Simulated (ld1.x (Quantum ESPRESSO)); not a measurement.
**uranium: TM pseudisation with LDA (PZ), scalar-relativistic reference atom.**

uranium (U), norm-conserving Troullier–Martins (Kleinman–Bylander form), made with ld1.x (Quantum ESPRESSO) 7.5 (LDA (PZ), scalar-relativistic). Core [Xe] 4f14 5d10, reference 5f3 6s2 6p6 6d1 7s1 7p0 (charge +1). Waves: 6p (bound): rc 2.60 bohr; 6d (bound): rc 3.55 bohr; 5f (bound): rc 1.10 bohr; 6s (bound): rc 1.75 bohr. Local part: the s channel. Core correction: a·sin(br)/r model core inside 1.05 bohr.

Occupied shells without a wave of their own: 7s. They enter only through the test configuration that unscreens the potential, and ld1.x also counts them in the model core charge.

All-electron outer shells of the reference configuration (LDA (PZ), scalar-relativistic, ld1.x):

| shell | level (eV) | outermost node (bohr) | outermost maximum (bohr) |
| --- | --- | --- | --- |
| 5p | -213.30 | 0.41 | 0.71 |
| 5d | -105.13 | 0.43 | 0.80 |
| 6s | -54.23 | 0.78 | 1.35 |
| 6p | -29.50 | 0.89 | 1.61 |
| 5f | -9.59 | 0.44 | 1.07 |
| 7s | -9.57 | 1.74 | 3.33 |
| 6d | -8.10 | 1.07 | 2.35 |
| 7p | -5.49 | 2.18 | 4.39 |

(1) Estimate the cutoffs (Ry, on a coarse ladder) from which the occupation-weighted sum of valence levels, in a spherical-Bessel basis at the reference potential, stays within 10 and 1 mRy of its value at 400 Ry.

(2) What does a ghost test show?

(3) Which valence shell sets the plane-wave cutoff?

Results:

(1) 140 Ry and 160 Ry.

(2) No extra level below or beside the all-electron valence levels (p, d, f, s tested).

(3) 5f: its level needs 160 Ry to come within 1 mRy, against 80 Ry for 6s.

Its largest configuration-test error is -658 meV (5f3 6s2 6p6 6d0 7s0 7p0). 1 of 9 tests not solved or not reliable.

ld1.x takes every shell without a wave as core, so the model core holds the 7s electrons as well and exchange and correlation see them twice. This cancels in the reference configuration, but the file is broken for other ones, and its errors say nothing about a proper core correction.

Run time: the calculation behind this took 2.4 s of wall time on one thread (processor not recorded).
